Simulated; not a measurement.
Reactions of `C=C[CH2][GaH2]`.

Gas-phase electronic energies from the program, PBE0-D4/def2-TZVP geometries. CCSD(T)/CBS is the MP2 limit (def2-TZVPP, def2-QZVPP) plus CCSD(T) − MP2 in def2-TZVPP, frozen cores. This one scheme is used for every species. DFT in def2-TZVPP. Elements past krypton have def2 core potentials. For Ga, I, Sb outer-core shells are correlated without core-valence functions, which leaves a few kJ/mol of doubt a bond. Scalar relativity is left out up to krypton. One conformer a species, not always the lowest.

| reaction | CCSD(T)/CBS(def2) (kcal/mol) |
| --- | --- |
| `C=C[CH2][GaH2]` + `N=CO` → `O/C=[N]/[GaH2]` + propene | ? |
| `C=C[CH2][GaH2]` + `O[SiH2]I` → `C=C[SiH](O)I` + `[CH3][GaH2]` | ? |
| `C=C[CH2][GaH2]` + `[OH][SbH2]` → `[GaH2][O][SbH2]` + propene | -19.1 |
| `C=C[CH2][GaH2]` + H₂ → `[CH3][GaH2]` + ethylene | -9.6 |
| `C=C[CH2][GaH2]` + H₂ → `[GaH3]` + propene | -3.1 |
| `C=C[CH2][GaH2]` + `CB(Cl)CF` → `FC[B](Cl)[GaH2]` + `C=CCC` | 15.3 |
| `C=C[CH2][GaH2]` + `OB(O)O` → `C=CCOB(O)O` + `[GaH3]` | ? |
| `C=C[CH2][GaH2]` + `BN` → `BNC=C` + `[CH3][GaH2]` | 3.9 |
| `C=C[CH2][GaH2]` + `F[SiH2]N[SiH3]` → `F[SiH2][N]([SiH3])[GaH2]` + propene | -15.9 |
| `C=C[CH2][GaH2]` + CH₃SH → `C[S][GaH2]` + propene | -24.0 |

Fill in the missing values. (Best estimate.)

The program gave: `C=C[CH2][GaH2]` + `N=CO` → `O/C=[N]/[GaH2]` + propene: -9.0 kcal/mol; `C=C[CH2][GaH2]` + `O[SiH2]I` → `C=C[SiH](O)I` + `[CH3][GaH2]`: -7.8 kcal/mol; `C=C[CH2][GaH2]` + `OB(O)O` → `C=CCOB(O)O` + `[GaH3]`: +23.2 kcal/mol.

Largest T1 diagnostic: 0.016, for `[GaH2][O][SbH2]`.

Wall times of runs on species here (2 to 14 atoms): PBE0-D4/def2-TZVPP single point (23 runs), 0.05 to 14 s each on 2 to 4 threads, plus one NVIDIA H100 GPU for 2 of the runs; PBE0-D4/def2-TZVP vibrational analysis (19 runs), 0.15 s to 5.1 min each on 2 to 4 threads, plus one NVIDIA H100 GPU for one of the runs. They ran on various AMD EPYC, Arm Neoverse and Intel Xeon processors (where recorded). Some hosts and some GPUs were shared, and the program was a development build.
